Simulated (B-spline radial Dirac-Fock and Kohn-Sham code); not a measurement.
Dipole and non-dipole photoemission parameters of Np 5d3/2

System: the free neptunium atom, 1s2 2s2 2p6 3s2 3p6 3d10 4s2 4p6 4d10 4f14 5s2 5p6 5d10 5f4 6s2 6p6 6d1 7s2; threshold 109.0 eV (tabulated edge). Level of theory: Dirac-Hartree-Slater photoionisation with a Latter tail; cross sections with all multipoles, angular parameters from the dipole term and its interference with E2; a radial B-spline solver.

For linearly polarised light dσ/dΩ = σ/(4π) [1 + β P₂(cos θ) + (δ + γ cos²θ) sin θ cos φ], with θ from the polarisation vector and φ the angle between the beam and the projection of the electron momentum on the plane normal to the polarisation.

```tsv
hν (eV)	σ (kb)	β	γ	δ
122	1980	-0.119	0.003	-0.004
150	964	1.179	-0.138	-0.014
200	256	1.691	-0.153	0.048
300	84.9	-0.519	0.269	-0.050
366	83.3	-0.804	-0.093	0.046
400	84.9	-0.705	-0.126	0.075
809	69.3	0.483	0.223	0.040
863	65.5	0.561	0.225	0.032
974	58.1	0.695	0.212	0.020
1000	56.4	0.722	0.207	0.018
1640	28.8	1.111	0.036	-0.001
1820	24.3	1.170	0.003	0.001
2000	20.7	1.217	-0.021	0.003
2120	18.6	1.243	-0.032	0.005
2640	12.4	1.327	-0.042	0.015
4400	4.13	1.433	0.169	0.045
5280	2.67	1.445	0.326	0.057
6200	1.79	1.446	0.498	0.069
6410	1.64	1.445	0.537	0.072
8200	0.851	1.426	0.863	0.092
11000	0.371	1.379	1.314	0.124
12200	?	?	?	?
12600	0.248	1.349	1.539	0.141
14000	0.181	1.323	1.719	0.156
```

Problem. Give the values at 12200 eV.

Solution. σ = 0.273 kb, β = 1.357, γ = 1.485, δ = 0.137.

Values without a named source are computed, but for edge energies of neutral atoms, which are taken from tables.
